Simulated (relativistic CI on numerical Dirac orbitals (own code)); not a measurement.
## Mt III: what numerical and physical settings do to a radial Dirac CI calculation

Reference input:

```
atom Mt  Z=109  charge=2  electrons=107
nucleus A=277  rms_radius_fm=6.0196
hamiltonian dirac-coulomb  breit=on  qed=on  c_scale=1
orbitals kli  potential=per-configuration
slater_scale 1
correlation none
mixing on
grid step=0.0125 r_max=107.9
scf mixing=0.4 start=green max_iterations=150 tolerance=2e-08 node_fill=0.05
configurations
  [Rn] 5f14 6d5 7s2
end
```

Computed lowest total energy -43801.91163 Ha, first excitation 14394.3 cm⁻¹, 14 SCF steps. Runs with settings changed; * marks those that are bad on purpose (the QED terms keep the true α when c is scaled):

```
                                                  Changed    Outcome  Lowest level  ΔE (Ha)  First excitation (cm⁻¹)  SCF steps                                                             Message
                                 nuclear radius 7.8255 fm  converged    6d5 6S_5/2     41.3                  14394.6         14                                                                    
                                    speed of light × 1.25  converged    6d5 6S_5/2     2490                  16980.8         12                                                                    
SCF tolerance 1e-06, iteration limit 30, Slater scale 0.6  converged    6d5 4P_5/2   0.0421                  11037.9         12                                                                    
                                               charge 1 *    refused                                                          0  configuration [Rn] 5f14 6d5 7s2 has 107 electrons, the ion has 108
                                          grid step 0.3 *  converged    6d5 6S_5/2    -19.3                  13700.0         18                         orbitals of one symmetry overlap by 5.2e-02
```

With so few configurations and no correlation, terms lie too far apart (by 10 to 50 % near neutrality), their order can be wrong, and levels of other configurations are missing.
